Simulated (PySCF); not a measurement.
**PAt: one state, many levels of theory**

State: triplet, unpaired electrons π ↑↑. Set-up: basis P x2c-TZVPPall, At x2c-TZVPPall; spin-free X2C with a Gaussian nucleus; PySCF 2.14. De refers to P + At in their high-spin ground configurations, without counterpoise correction. The functionals are run spin-unrestricted. A positive dipole means P(−)At(+). Levels whose curve was spin-contaminated or gave no clean fit are not listed.

```json
{"Level": "UHF", "Re (Å)": "2.510", "ωe (cm⁻¹)": "336", "De (eV)": "0.81", "μ (D)": "-0.34", "CPU s a point (SCF and correlation, without the integrals)": "3.8"}
{"Level": "UHF-CCSD", "Re (Å)": "2.488", "ωe (cm⁻¹)": "339", "De (eV)": "1.81", "μ (D)": "n/a", "CPU s a point (SCF and correlation, without the integrals)": "n/a"}
{"Level": "UHF-CCSD(T)", "Re (Å)": "2.490", "ωe (cm⁻¹)": "336", "De (eV)": "1.98", "μ (D)": "n/a", "CPU s a point (SCF and correlation, without the integrals)": "110"}
{"Level": "PBE", "Re (Å)": "2.479", "ωe (cm⁻¹)": "341", "De (eV)": "2.63", "μ (D)": "0.66", "CPU s a point (SCF and correlation, without the integrals)": "3"}
{"Level": "revPBE", "Re (Å)": "2.488", "ωe (cm⁻¹)": "336", "De (eV)": "2.43", "μ (D)": "0.64", "CPU s a point (SCF and correlation, without the integrals)": "2"}
{"Level": "r²SCAN", "Re (Å)": "2.467", "ωe (cm⁻¹)": "348", "De (eV)": "2.43", "μ (D)": "0.56", "CPU s a point (SCF and correlation, without the integrals)": "3.9"}
{"Level": "TPSSh", "Re (Å)": "2.473", "ωe (cm⁻¹)": "344", "De (eV)": "2.44", "μ (D)": "0.53", "CPU s a point (SCF and correlation, without the integrals)": "6.1"}
{"Level": "r²SCANh", "Re (Å)": "2.463", "ωe (cm⁻¹)": "351", "De (eV)": "2.36", "μ (D)": "0.48", "CPU s a point (SCF and correlation, without the integrals)": "6.1"}
{"Level": "PBE0", "Re (Å)": "2.462", "ωe (cm⁻¹)": "352", "De (eV)": "2.38", "μ (D)": "0.44", "CPU s a point (SCF and correlation, without the integrals)": "6"}
{"Level": "r²SCAN0", "Re (Å)": "2.457", "ωe (cm⁻¹)": "355", "De (eV)": "2.26", "μ (D)": "0.36", "CPU s a point (SCF and correlation, without the integrals)": "6.3"}
{"Level": "ωB97X", "Re (Å)": "2.454", "ωe (cm⁻¹)": "359", "De (eV)": "2.29", "μ (D)": "0.46", "CPU s a point (SCF and correlation, without the integrals)": "17"}
```

The bond length runs from 2.454 Å (ωB97X) to 2.510 Å (UHF). De spans 0.81 eV (UHF, mean field) to 2.63 eV (PBE, GGA). Correlation at CCSD(T) changes the Hartree–Fock bond energy by +1.17 eV; the triples alone change it by +0.17 eV.

Correlated steps freeze 39 core orbitals. These are scalar-relativistic numbers at best; spin–orbit coupling would shift them, the dissociation energy most. The state was picked by a PBE0 search and need not be the measured ground state.

The whole job (state search and all levels along the bond) took about 17 min on 2 threads of Intel Xeon Platinum 8488C (shared host), peak memory 5.6 GiB.
